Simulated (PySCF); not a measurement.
FH₄InO₂S, neutral, multiplicity 1. Atoms are numbered in the order given.

```xyz
9

In     0.3636     0.2911     0.0594
F      1.7942    -0.1825    -1.2187
O      0.2725    -0.8421     1.7407
H      1.1366    -1.1625     2.0351
O     -0.4821     2.1057    -0.0197
H     -0.1557     2.5965    -0.7878
S     -1.8302    -1.3715    -0.4848
H     -1.3171    -1.7546     0.7255
H     -2.6689    -0.4660     0.0736
```

Geometry optimised at B3LYP-D3(BJ)/def2-SVP. The def2 effective core potentials stand for the cores of In; spin–orbit coupling is left out. The values are those of a single conformer.

Level of theory: r2SCAN/def2-TZVP run with PySCF.

Atomic charges (e):

```csv
atom,Löwdin,Mulliken
In1,0.20,1.04
F2,-0.28,-0.50
O3,-0.36,-0.71
H4,0.16,0.32
O5,-0.32,-0.66
H6,0.17,0.32
S7,0.24,-0.27
H8,0.11,0.25
H9,0.08,0.21
```
